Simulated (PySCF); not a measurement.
Magnetic susceptibility: SMILES C=C1C(F)=CC(=O)C=C1F, C$_{7}$H$_{4}$F$_{2}$O

Geometry:
```json
{"atom": "C1", "x (Å)": "2.269", "y (Å)": "-0.315", "z (Å)": "-0.110"}
{"atom": "C2", "x (Å)": "0.940", "y (Å)": "-0.131", "z (Å)": "-0.047"}
{"atom": "C3", "x (Å)": "0.325", "y (Å)": "1.183", "z (Å)": "0.059"}
{"atom": "F4", "x (Å)": "1.176", "y (Å)": "2.221", "z (Å)": "0.091"}
{"atom": "C5", "x (Å)": "-0.995", "y (Å)": "1.388", "z (Å)": "0.124"}
{"atom": "C6", "x (Å)": "-1.946", "y (Å)": "0.270", "z (Å)": "0.091"}
{"atom": "O7", "x (Å)": "-3.149", "y (Å)": "0.437", "z (Å)": "0.147"}
{"atom": "C8", "x (Å)": "-1.342", "y (Å)": "-1.063", "z (Å)": "-0.015"}
{"atom": "C9", "x (Å)": "-0.016", "y (Å)": "-1.226", "z (Å)": "-0.077"}
{"atom": "F10", "x (Å)": "0.513", "y (Å)": "-2.456", "z (Å)": "-0.174"}
{"atom": "H11", "x (Å)": "2.690", "y (Å)": "-1.303", "z (Å)": "-0.188"}
{"atom": "H12", "x (Å)": "2.949", "y (Å)": "0.519", "z (Å)": "-0.086"}
{"atom": "H13", "x (Å)": "-1.402", "y (Å)": "2.384", "z (Å)": "0.203"}
{"atom": "H14", "x (Å)": "-2.010", "y (Å)": "-1.910", "z (Å)": "-0.042"}
```

Computed with PySCF, GIAO PBE/pcSseg-1 magnetisability, rotational g tensor and spin-rotation constants, non-relativistic, gas phase. Geometry: GFN2-xTB.

Question: What are the magnetisability and the molar susceptibility?

Answer: Isotropic -992 × 10⁻³⁰ J/T², or -59.7 × 10⁻⁶ cm³/mol; principal values -1429, -816, -730 × 10⁻³⁰ J/T², anisotropy 660 × 10⁻³⁰ J/T² (root of half the summed squared differences of the principal values). The susceptibility is in cgs units.

Question: Split it along the inertial axes a, b, c into diamagnetic and paramagnetic parts about the centre of mass, with the quadrupole moment.

Answer: 
```
axis  χ (10⁻⁶ cm³/mol)  diamagnetic (10⁻⁶ cm³/mol)  paramagnetic (10⁻⁶ cm³/mol)  summed x² of all electrons (Å²)  quadrupole Θ (D Å)
   a             -44.0                      -727.5                        683.5                            204.1               -4.70
   b             -49.2                      -915.6                        866.5                            159.7               +3.04
   c             -86.1                     -1543.2                       1457.1                             11.8               +1.66
```
Anisotropies 2χaa − χbb − χcc = +47.3 and 2χbb − χaa − χcc = +31.7 × 10⁻⁶ cm³/mol. Θ is traceless in Buckingham's convention.

Question: And the rotational g tensor?

Answer: 
| axis | rotational constant (GHz) | g | nuclear part | electronic part |
| --- | --- | --- | --- | --- |
| a | 1.7053 | -0.0442 | 0.5034 | -0.5476 |
| b | 1.3963 | -0.0357 | 0.5327 | -0.5684 |
| c | 0.7677 | -0.0060 | 0.5195 | -0.5255 |

Asymmetric top; isotopes 12C, 19F, 1H, 16O; no vibrational averaging.

Time and hardware: the PySCF run behind this (14 atoms in its input) needed 50 s (wall time) on one thread of Arm Neoverse V1, with a peak memory of 0.73 GiB. The host was shared, so the time is rough.
